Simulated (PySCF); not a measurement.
## Substituent chemical shifts

Parent skeleton `[CH2:1]1[CH2:2][O:3][SiH2:4][O:5][CH2:6]1`; one hydrogen on atom 4 is replaced by X. Hydrogens on one atom are averaged.

- GFN2-xTB geometry
- σ from GIAO-PBE0/pcSseg-1
- run in PySCF 2.14.0 with density-fitted response routines
- one averaged value for each set of equivalent atoms, relativity neglected, single conformer, no solvent model

Referencing at the same level of theory: TMS for 13C, 29Si, 1H; 17O against H2O.

Parent (X = H): C1 36.7, C2/C6 67.1, O3/O5 34.3, Si4 -32.7, H(C1) 1.78, H(C2)/H(C6) 4.39, H(Si4) 4.98 ppm. Effects are Δδ = δ(X) − δ(H), positive for deshielding.

Known members:
```csv
X,C1,C2/C6,O3/O5,Si4,H(C1),H(C2)/H(C6),H(Si4)
OCOCH3,-1.0,+0.0,+20.4,-25.4,-0.01,-0.06,+0.16
OH,-0.7,-0.1,+28.0,-26.0,-0.10,-0.08,-0.78
CN,-0.8,+0.6,+9.2,-27.8,+0.12,+0.05,-0.14
C2H5,+0.0,+0.2,+12.1,+15.0,-0.04,-0.08,+0.09
C(S)CH3,-0.4,-0.2,+14.9,-22.9,+0.17,-0.02,-0.28
```

Four more derivatives gave (Δδ, ppm):
```
compound    C1  C2/C6  O3/O5    Si4  H(C1)  H(C2)/H(C6)  H(Si4)
       1  -0.5   +0.1  +14.9  +15.0  -0.07        -0.08   +0.18
       2  -1.0   +0.3  +14.6   -8.1  -0.04        -0.07   -0.32
       3  -0.6   -0.2  +18.1  -17.2  -0.06        -0.09   +0.20
       4  -1.3   +0.9   +2.4  -23.3  +0.08        +0.14   -0.10
```

Problem. Their substituents are CH2F, CH=NH, CHCl2, NHCOCH3. Which is which?

Solution. 1: X = CH2F (FC[SiH]1OCCCO1); 2: X = CHCl2 (ClC(Cl)[SiH]1OCCCO1); 3: X = NHCOCH3 (CC(=O)N[SiH]1OCCCO1); 4: X = CH=NH ([H]/N=C\[SiH]1OCCCO1).

Unscaled 17O shifts of doubly bonded oxygen tend to come out too high, by tens of ppm or more. Experimental scales use liquid or dissolved standards, which lie at an offset from isolated H2O (liquid H2O: subtract about 36 ppm).

Time and hardware: 10 timed runs behind this (PBE0/pcSseg-1 NMR shielding; inputs of 14 to 21 atoms) needed 16 s to 1.9 min of wall time each (median 63 s), on one thread of various Arm Neoverse processors. The hosts were shared, so the times are rough.
